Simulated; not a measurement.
Q: Bk XCI, configuration [He] 2s2 2p3. Method: scalar-relativistic Kohn-Sham, LB94 model potential, spin-polarised, spherical densities, finite nucleus; open shells are filled with parallel spins first (spin-orbit coupling, left out, can overturn this in heavy ions); Fermi nuclear charge, rms radius 5.82 fm (estimated from 0.836 A^(1/3) + 0.57 fm); computed with a radial shooting solver on a logarithmic mesh with Libxc functionals. Some entries of the table are withheld. Estimate them.

orbital  occ.  eigenvalue (eV)  <1/r> (bohr^-1)
1s down     1        -143962.6            135.6
1s up       1        -143942.9            135.6
2s up       1              (1)            32.78
2s down     1              (2)            32.75
2p up       3        -31121.22            26.59
2p down     0        -31002.00            26.59
3s up       0        -14962.07              (3)
3s down     0        -14919.87              (4)
3p up       0        -13621.71            11.50
3p down     0        -13583.17            11.48

A: 
(1) 2s up eigenvalue (eV): -35720.66
(2) 2s down eigenvalue (eV): -35596.33
(3) 3s up <1/r> (bohr^-1): 13.27
(4) 3s down <1/r> (bohr^-1): 13.25

Time and hardware: the calculation behind this took 0.11 s of wall time on one thread (processor not recorded).
